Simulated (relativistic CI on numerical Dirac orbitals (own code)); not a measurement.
**One change at a time: Am67+**

Base calculation: Dirac-Coulomb-Breit CI, KLI orbitals optimised for each configuration, model QED (radiative potential, 1s self-energy scaled to tabulated hydrogen-like ionisation energies), unscaled Slater integrals.

CI space (outside the closed core [Ne]): 3s2 3p6 3d10, 3s2 3p6 3d9 4s, 3s2 3p6 3d9 4p, 3s2 3p6 3d9 4d, 3s2 3p5 3d10 4s, 3s2 3p6 3d9 4f, 3s2 3p5 3d10 4p, 3s2 3p6 3d8 4s2, 3s2 3p6 3d8 4s 4p, 3s2 3p5 3d10 4d, 3s2 3p6 3d9 5s, 3s2 3p6 3d8 4s 4d, 3s 3p6 3d10 4s, 3s2 3p5 3d10 4f, 3s2 3p6 3d8 4p2, 3s2 3p5 3d9 4s2, 3s2 3p6 3d9 5p, 3s2 3p6 3d8 4p 4d, 3s2 3p6 3d9 5d, 3s 3p6 3d10 4p, 3s2 3p5 3d9 4s 4p, 3s2 3p6 3d9 5f, 3s2 3p6 3d9 5g, 3s2 3p6 3d8 4d2, 3s2 3p5 3d9 4s 4d, 3s2 3p5 3d9 4p2, 3s 3p6 3d10 4d, 3s2 3p4 3d10 4s2, 3s 3p6 3d9 4s2, 3s2 3p5 3d10 5s, 3s2 3p6 3d9 6s, 3s2 3p5 3d9 4p 4d, 3s 3p6 3d10 4f, 3s2 3p6 3d9 6p, 3s2 3p5 3d10 5p, 3s2 3p6 3d9 6d. Levels of other configurations are missing.

The lowest level and the first level of each name with at least 55 % of one term (blank where a level has no safe partner in the second run):

| Level | Base (eV) | Shift (eV) |
| --- | --- | --- |
| 3s2 3p6 3d10 1S_0 | 0.00 | 0.00 |
| 3s2 3p6 3d9 4s 3D_3 | 2889.29 | +1.70 |
| 3s2 3p6 3d9 4s 1D_2 | 2892.15 | +1.70 |
| 3s2 3p6 3d9 4s 3D_1 | 3109.47 | +1.70 |
| 3s2 3p6 3d9 4s 3D_2 | 3111.09 | +1.70 |
| 3s2 3p6 3d9 4p 3F°_2 | 3262.42 | +1.78 |
| 3s2 3p6 3d9 4p 3F°_4 | 3432.58 | +1.78 |
| 3s2 3p6 3d9 4p 1P°_1 | 3436.61 | +1.78 |
| 3s2 3p6 3d9 4p 3D°_3 | 3440.05 | +1.78 |
| 3s2 3p6 3d9 4p 3P°_0 | 3648.64 | +1.78 |
| 3s2 3p5 3d10 4s 3P°_2 | 3650.37 | +1.96 |
| 3s2 3p6 3d9 4d 1P_1 | 3725.61 | +1.89 |
| 3s2 3p6 3d9 4d 3G_5 | 3728.03 | +1.89 |
| 3s2 3p6 3d9 4d 3D_3 | 3734.10 | +1.89 |
| 3s2 3p6 3d9 4d 3F_4 | 3736.77 | +1.89 |
| 3s2 3p6 3d9 4d 3P_0 | 3770.31 | +1.89 |
| 3s2 3p6 3d9 4d 3G_3 | 3869.82 | +1.89 |
| 3s2 3p6 3d9 4d 3F_2 | 3878.88 | +1.89 |
| 3s2 3p6 3d9 4d 1S_0 | 3921.73 | +1.90 |
| 3s2 3p6 3d9 4f 3P°_0 | 3942.97 | +1.20 |
| 3s2 3p6 3d9 4f 3P°_1 | 3948.27 | +1.20 |
| 3s2 3p6 3d9 4f 3H°_6 | 3974.92 | +1.20 |

At this charge energies of transitions that change n are usually good to better than 1 %, and those within a shell (Δn = 0) to a few per cent.

**Question.** One thing was changed in a second run, which moved the levels as shown. Which?
A. non-relativistic limit
B. P86 correlation estimate
C. Breit term removed
D. configuration mixing switched off
E. QED terms removed

**Answer.** B. P86 correlation estimate. A correlation estimate moves all levels of a configuration together before mixing; mixed levels move by a weighted share.

LS names give the leading component of a level, which can be under half, so a name can repeat, a term be missing and a line seem to break the LS rules.

Timing: of two timed runs behind this, the shorter needed 5.8 s of wall time and the longer 7.2 s, on one thread (processor not recorded).
